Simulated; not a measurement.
Ti(C5H4Cl)Cl3 (C5H4Cl4Ti). Total charge 0; triplet. Geometry r2SCAN-D4/def2-SVP, that of the neutral singlet; atoms count from 1.

```xyz
14

Ti   -1.177    0.136   -0.385
C     0.458   -0.734    1.109
Cl   -0.044   -1.723    2.417
C     0.563    0.682    1.141
C     0.954    1.099   -0.155
C     1.091   -0.055   -0.976
C     0.784   -1.197   -0.195
H     0.338    1.314    1.998
H     1.075    2.132   -0.483
H     1.336   -0.057   -2.038
H     0.754   -2.234   -0.525
Cl   -2.170   -1.795   -0.796
Cl   -1.487    1.319   -2.228
Cl   -2.475    1.111    1.115
```

At PBE0-D4/def2-TZVP a singlet of charge 0 lies 2.79 eV below the triplet at the same geometry.

Question: Estimate the Mulliken populations from the PBE0/def2-TZVP orbitals of the program.

Answer: 
```
atom  charge (e)  spin (α − β)  d electrons
 Ti1        0.61          0.94         2.59
  C2        0.23          0.36            –
 Cl3        0.04          0.13            –
  C4       -0.22         -0.10            –
  C5       -0.06          0.24            –
  C6       -0.10          0.13            –
  C7       -0.22         -0.02            –
  H8        0.18          0.00            –
  H9        0.18         -0.01            –
 H10        0.18          0.00            –
 H11        0.19          0.00            –
Cl12       -0.35          0.10            –
Cl13       -0.31          0.22            –
Cl14       -0.36          0.00            –
```
Mulliken values depend strongly on the basis.

Question: Where does the spin sit?

Answer: Summed by element: Ti 0.94, C 0.62, Cl 0.45, H -0.01, of 2 unpaired in all. Largest on single atoms: Ti1 0.94, C2 0.36, C5 0.24.

Question: And the Mayer bond orders between heavy atoms (over 0.3)?

Answer: Ti1–Cl12 1.01 (2.21 Å); Ti1–Cl13 0.97 (2.21 Å); Ti1–Cl14 1.05 (2.21 Å); C2–Cl3 1.21 (1.71 Å); C2–C4 1.18 (1.42 Å); C2–C7 1.13 (1.42 Å); C4–C5 1.38 (1.42 Å); C5–C6 1.12 (1.42 Å); C6–C7 1.43 (1.42 Å).
